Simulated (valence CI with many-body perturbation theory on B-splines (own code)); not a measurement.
**W IV: calculated level list**

Level of theory: configuration interaction combined with many-body perturbation theory (CI+MBPT): three valence electrons over a frozen Dirac-Fock core [Xe] 4f14, a basis of 7 s, 7 p, 8 d, 6 f, 4 g, 1 h functions for each j, with the one-electron correlation potential Σ1 (screened to all orders), the two-electron term Σ2, the three-electron term Σ3, Breit, model QED; selected single and double excitations, second order for the rest, scaled by the run's own slope (own B-spline code, finite nucleus).

Set against measurement, 56 firmly paired levels are off by 1218 cm⁻¹ on average, the worst by 2923. With 13 doubtful pairs counted in, the figures over all 69 are 1232 and 2923. The measured levels come from a selection out of J. Phys. B 45, 035001 (2012). Levels without a partner in it may be off by more, other configurations by 1,000 to 8,000 cm⁻¹.

Levels 136 to 180 of 239, with energies above the lowest level, 5d³ ⁴F_3/2. "Leading %" is the weight of the configuration and term that name the level; weights of strongly mixed levels are sums over their largest components and can fall short, so below about 35 % the name and the second component can differ from the true leading terms, or belong to a minority configuration. In the jj column 3d3/2^4 stands for four electrons in 3d with j = 3/2.

| No. | Configuration | Term | J | E (cm⁻¹) | Leading % | Leading jj | g |
| --- | --- | --- | --- | --- | --- | --- | --- |
| 136 | 5d²6d | ²P | 3/2 | 182782 | 55 | 5d3/2^2 6d3/2 (40 %) | 1.102 |
| 137 | 5d²6d | ²P | 3/2 | 182929 | 41 | 5d5/2^2 6d5/2 (36 %) | 1.148 |
| 138 | 5d²6d | ²F | 5/2 | 183401 | 32 | 5d3/2 5d5/2 6d3/2 (33 %) | 1.175 |
| 139 | 5d²7s | ²F | 7/2 | 183418 | 56 | 5d5/2^2 7s (38 %) | 1.143 |
| 140 | 5d²6d | ²S | 1/2 | 184030 | 37 | 5d3/2 5d5/2 6d5/2 (38 %) | 1.726 |
| 141 | 5d²6d | ⁴F | 3/2 | 184212 | 39 | 5d3/2 5d5/2 6d3/2 (54 %) | 0.895 |
| 142 | 5d²6d | ²H | 11/2 | 184607 | 69 | 5d5/2^2 6d5/2 (53 %) | 1.116 |
| 143 | 5d²6d | ²F | 5/2 | 184725 | 38 | 5d3/2 5d5/2 6d5/2 (29 %) | 1.065 |
| 144 | 5d²7s | ⁴P | 1/2 | 184789 | 68 | 5d3/2^2 7s (62 %) | 2.274 |
| 145 | 5d²6d | ⁴F | 9/2 | 184913 | 73 | 5d3/2 5d5/2 6d5/2 (47 %) | 1.287 |
| 146 | 5d²6d | ²G | 7/2 | 185258 | 47 | 5d3/2 5d5/2 6d3/2 (73 %) | 1.031 |
| 147 | 5d²7s | ²D | 3/2 | 185418 | 34 | 5d3/2 5d5/2 7s (44 %) | 0.960 |
| 148 | 5d²6d | ⁴F | 5/2 | 185589 | 36 | 5d3/2 5d5/2 7s (33 %) | 1.180 |
| 149 | 5d²6d | ⁴F | 5/2 | 185732 | 36 | 5d3/2 5d5/2 7s (26 %) | 1.203 |
| 150 | 5d²5f | ⁴H° | 7/2 | 185828 | 61 | 5d3/2^2 5f5/2 (86 %) | 0.767 |
| 151 | 5d²6d | ²G | 9/2 | 185885 | 50 | 5d3/2 5d5/2 6d5/2 (70 %) | 1.167 |
| 152 | 5d²5f | ⁴I° | 9/2 | 186402 | 70 | 5d3/2^2 5f5/2 (78 %) | 0.793 |
| 153 | 5d²6d | ²P | 3/2 | 186677 | 18 | 5d3/2 5d5/2 6d3/2 (30 %) | 1.033 |
| 154 | 5d²6d | ²F | 7/2 | 186833 | 47 | 5d3/2 5d5/2 6d5/2 (67 %) | 1.186 |
| 155 | 5d²6d | ²P | 1/2 | 186898 | 42 | 5d3/2 5d5/2 6d3/2 (55 %) | 1.225 |
| 156 | 5d²6d | ⁴D | 1/2 | 187163 | 65 | 5d3/2 5d5/2 6d3/2 (66 %) | 0.448 |
| 157 | 5d²6d | ⁴P | 3/2 | 187553 | 27 | 5d3/2 5d5/2 6d3/2 (49 %) | 1.318 |
| 158 | 5d²7s | ⁴P | 3/2 | 188189 | 58 | 5d3/2 5d5/2 7s (72 %) | 1.546 |
| 159 | 5d²6d | ⁴F | 7/2 | 188297 | 55 | 5d3/2 5d5/2 6d5/2 (85 %) | 1.234 |
| 160 | 5d²5f | ²G° | 7/2 | 188389 | 30 | 5d3/2^2 5f7/2 (79 %) | 0.990 |
| 161 | 5d²5f | ⁴I° | 11/2 | 188394 | 52 | 5d3/2^2 5f7/2 (73 %) | 1.008 |
| 162 | 5d²5f | ⁴H° | 9/2 | 188496 | 52 | 5d3/2^2 5f7/2 (61 %) | 0.987 |
| 163 | 5d²6d | ²D | 5/2 | 188732 | 41 | 5d3/2 5d5/2 6d5/2 (62 %) | 1.197 |
| 164 | 5d²5f | ²P° | 1/2 | 188739 | 36 | 5d3/2^2 5f5/2 (91 %) | 0.861 |
| 165 | 5d²5f | ⁴F° | 3/2 | 188969 | 25 | 5d3/2^2 5f5/2 (34 %) | 0.807 |
| 166 | 5d²5f | ⁴D° | 5/2 | 189399 | 32 | 5d3/2^2 5f7/2 (83 %) | 1.159 |
| 167 | 5d²6d | ⁴P | 5/2 | 189521 | 66 | 5d3/2 5d5/2 6d5/2 (55 %) | 1.456 |
| 168 | 5d²7s | ²P | 1/2 | 189569 | 50 | 5d3/2 5d5/2 7s (61 %) | 1.197 |
| 169 | 5d²6d | ²F | 5/2 | 189705 | 55 | 5d3/2 5d5/2 6d3/2 (44 %) | 1.023 |
| 170 | 5d²7p | ⁴G° | 5/2 | 189717 | 39 | 5d3/2^2 7p1/2 (59 %) | 0.719 |
| 171 | 5d²5f | ⁴P° | 3/2 | 190544 | 25 | 5d3/2^2 5f7/2 (60 %) | 1.272 |
| 172 | 5d²6d | ²D | 3/2 | 190910 | 48 | 5d3/2 5d5/2 6d5/2 (66 %) | 1.001 |
| 173 | 5d²6d | ²G | 7/2 | 191551 | 60 | 5d3/2 5d5/2 6d5/2 (24 %) | 0.931 |
| 174 | 5d²6d | ²G | 9/2 | 191842 | 37 | 5d5/2^2 6d5/2 (25 %) | 1.128 |
| 175 | 5d²5f | ⁴G° | 5/2 | 191934 | 32 | 5d3/2^2 5f5/2 (50 %) | 0.737 |
| 176 | 5d²6d | ²P | 1/2 | 192240 | 61 | 5d5/2^2 6d5/2 (71 %) | 0.661 |
| 177 | 5d²6d | ²F | 7/2 | 192674 | 52 | 5d5/2^2 6d3/2 (61 %) | 1.099 |
| 178 | 5d²5f | ²G° | 9/2 | 192842 | 48 | 5d3/2 5d5/2 5f5/2 (80 %) | 1.023 |
| 179 | 5d²5f | ⁴I° | 13/2 | 192985 | 63 | 5d3/2 5d5/2 5f7/2 (93 %) | 1.139 |
| 180 | 5d²5f | ⁴H° | 11/2 | 193194 | 60 | 5d3/2 5d5/2 5f7/2 (64 %) | 1.101 |

Names give the largest LS component (configuration and term), which can be under half, so a name can repeat, a term be missing and a line seem to break the LS rules; names also repeat where a configuration has a term twice.

Where two levels of one J and parity lie close, their mixing, g and order are uncertain.

The run behind this took 2.8 min on one thread of Intel Xeon at 2.3 GHz. The host was shared with other jobs.
